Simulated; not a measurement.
All-electron atom: Sg10+ in [Xe] 4f14 5d9 5f12 6s2 6p5 (not the ground configuration).

Method: scalar-relativistic Kohn-Sham, BLYP, spin-polarised, spherical densities, finite nucleus; open shells are filled with parallel spins first (spin-orbit coupling, left out, can overturn this in heavy ions); Fermi nuclear charge, rms radius 5.97 fm (estimated from 0.836 A^(1/3) + 0.57 fm); computed with a radial shooting solver on a logarithmic mesh with Libxc functionals.

Energy parts (eV):
| part | energy |
|---|---|
| total | -1099936.37 |
| kinetic | 1393759.79 |
| electron-nucleus | -2859689.83 |
| Hartree | 382562.93 |
| exchange-correlation | -16569.25 |

Orbitals (lengths in bohr, moments of r in powers of bohr):
1s up: occ. 1; eigenvalue (eV) -165886.3; <r^4> 8.797e-08
1s down: occ. 1; eigenvalue (eV) -165886.2; <r^4> 8.797e-08
2s up: occ. 1; eigenvalue (eV) -33021.64; <r^4> 0.00001112
2s down: occ. 1; eigenvalue (eV) -33021.26; <r^4> 0.00001112
2p up: occ. 3; eigenvalue (eV) -25779.34; <r^4> 0.00001216
2p down: occ. 3; eigenvalue (eV) -25778.97; <r^4> 0.00001216
3s up: occ. 1; eigenvalue (eV) -8831.868; <r^4> 0.0003925
3s down: occ. 1; eigenvalue (eV) -8831.204; <r^4> 0.0003925
3p up: occ. 3; eigenvalue (eV) -6881.624; <r^4> 0.0005377
3p down: occ. 3; eigenvalue (eV) -6880.906; <r^4> 0.0005377
3d up: occ. 5; eigenvalue (eV) -5553.556; <r^4> 0.0004268
3d down: occ. 5; eigenvalue (eV) -5552.847; <r^4> 0.0004267
4s up: occ. 1; eigenvalue (eV) -2559.736; <r^4> 0.007431
4s down: occ. 1; eigenvalue (eV) -2559.062; <r^4> 0.007431
4p up: occ. 3; eigenvalue (eV) -1926.635; <r^4> 0.01136
4p down: occ. 3; eigenvalue (eV) -1926.054; <r^4> 0.01136
4d up: occ. 5; eigenvalue (eV) -1420.475; <r^4> 0.01384
4d down: occ. 5; eigenvalue (eV) -1419.811; <r^4> 0.01382
4f up: occ. 7; eigenvalue (eV) -929.1905; <r^4> 0.01316
4f down: occ. 7; eigenvalue (eV) -928.3588; <r^4> 0.01313
5s up: occ. 1; eigenvalue (eV) -747.9313; <r^4> 0.1121
5s down: occ. 1; eigenvalue (eV) -745.4832; <r^4> 0.1118
5p up: occ. 3; eigenvalue (eV) -539.6128; <r^4> 0.1942
5p down: occ. 3; eigenvalue (eV) -536.7704; <r^4> 0.1939
5d up: occ. 5; eigenvalue (eV) -358.7502; <r^4> 0.3369
5d down: occ. 4; eigenvalue (eV) -355.7925; <r^4> 0.3372
5f up: occ. 7; eigenvalue (eV) -189.8512; <r^4> 0.8472
5f down: occ. 5; eigenvalue (eV) -186.9944; <r^4> 0.8589
6s up: occ. 1; eigenvalue (eV) -242.7392; <r^4> 1.836
6s down: occ. 1; eigenvalue (eV) -240.3551; <r^4> 1.853
6p up: occ. 3; eigenvalue (eV) -183.3759; <r^4> 3.658
6p down: occ. 2; eigenvalue (eV) -181.3321; <r^4> 3.721

The highest occupied level is 6p down at -181.33 eV. Summed over all electrons, <r^2> = 29.49 bohr^2, which gives a Langevin (diamagnetic) susceptibility term of -23.4 x 10^-6 cm^3/mol. The electron density at the nucleus is 2.342e+07 e/bohr^3 (large components only). Spin moment in Bohr magnetons: 4. The spin density at the nucleus is -66.3 e/bohr^3 (1s -9.6, 2s -18.7, 3s -17.0, 4s 39.4, 5s -102.2, 6s 41.8). The density falls to 0.001 e/bohr^3 at r = 2.50 bohr.

The run behind this took 0.32 s of wall time on one thread (processor not recorded).
